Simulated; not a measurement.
Relaxations of different proposals for one formula. SiCl2(CH3)2. Multiplicity 1 throughout.

The numbers are results of PBE0/def2-TZVP, restricted, not measurements.

```tsv
	start	first stationary point	final structure	point group	ΔE (kcal/mol)
A	square planar, trans C/Cl, C/Cl	minimum	same bonds, tetrahedral	C2v	0.0
B	trigonal monopyramidal, C at the apex	first-order saddle (Cs; tetrahedral; against the end: another conformation, C–Si–C–H torsions 0/60/120/180° against 60/180°)	same bonds, tetrahedral	C2v	0.0
C	square pyramidal with the centre at the apex	minimum	same bonds, tetrahedral	C2v	0.0
D	seesaw, trans Cl/Cl	minimum	same bonds, tetrahedral	C2v	0.0
E	square planar, trans C/Cl, C/Cl	minimum	same bonds, tetrahedral	C2v	0.0
F	tetrahedral	minimum	same bonds, tetrahedral	C2v	0.0
G	square pyramidal with the centre at the apex	minimum	same bonds, tetrahedral	C2v	0.0
```

A symmetric start tends to keep its symmetry and may stop on a saddle point; such points were followed down their imaginary modes. ΔE is the electronic energy of the final structure above the lowest one found. Bonds are judged by distance (1.2 times the sum of covalent radii, 1.32 for bridging hydrogen, 1.5 where pieces are held stiffly; atoms across a flat four-ring of two O, N, S or halogen bridges, and doubly bridged s-block atoms, are not joined). An optimiser finds the nearest stationary point, so a lower structure may exist.
